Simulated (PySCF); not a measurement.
C2H6Ga (SMILES [CH3][Ga+][CH3]), charge +1, singlet, at a GFN2-xTB geometry (such geometries of metal compounds can be far from the true shape).

Here is a job for PySCF.
```python
from pyscf import gto, scf, dft

mol = gto.Mole()
mol.atom = '''
    Ga    0.00343485    0.00337051    0.00482448
    C     1.58503283    0.21715874   -1.29447404
    H     2.25215008   -0.64381302   -1.17960578
    H     2.11754032    1.14411141   -1.05677161
    H     1.19097950    0.25742562   -2.31550438
    C    -1.59522274   -0.22715778    1.28016163
    H    -2.11010415   -1.15933422    1.02453176
    H    -2.27066760    0.62564235    1.15359667
    H    -1.22523915   -0.26852386    2.31006886
'''
mol.basis = 'cc-pvdz'
mol.charge = 1
mol.verbose = 4
mol.build()

mf = dft.RKS(mol)
mf.xc = 'b3lyp'
mf.kernel()
```

Q: What does this run give for the nuclear repulsion energy, total energy, HOMO-LUMO gap, Mulliken (on the basis functions themselves) charges in atom order, HOMO energy, number of basis functions?

A: 
- nuclear repulsion energy: 162.0748 Eh
- total energy: -2004.432459 Ha
- HOMO-LUMO gap: 6.47 eV
- Mulliken (on the basis functions themselves) charges in atom order: Ga1 0.64, C2 -0.16, H3 0.11, H4 0.11, H5 0.11, C6 -0.16, H7 0.11, H8 0.11, H9 0.11
- HOMO energy: -13.56 eV
- number of basis functions: 85
